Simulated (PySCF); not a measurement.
These are PBE-D3(BJ)/def2-TZVP // PBE-D3(BJ)/def2-SVP (PySCF) values and carry that method's errors. All species are isolated molecules in the gas phase. One relaxed conformer stands for a flexible species; it need not be the lowest. 

Reference species: [Zn(CH3)(N(CH3)2)] (neutral, multiplicity 1).

```
Property                                  Value
-------------------------------------  --------
HOMO                                   -4.35 eV
coordination number                           2
charge on the central atom (Mulliken)    0.18 e
LUMO                                   -0.77 eV
```

After one change: the HOMO drops by 3.28 eV; the coordination number hardly moves; the charge on the central atom (Mulliken) goes up by 0.32 e; the LUMO drops by 0.62 eV.

Task: Which change was made? The new species is one of these.
A. [Zn(CH3)(F)]
B. [Zn(CH3)(NH2)]
C. [Zn(CH3)(OCH3)]
D. [Zn(CH3)2]

Result: A, [Zn(CH3)(F)]
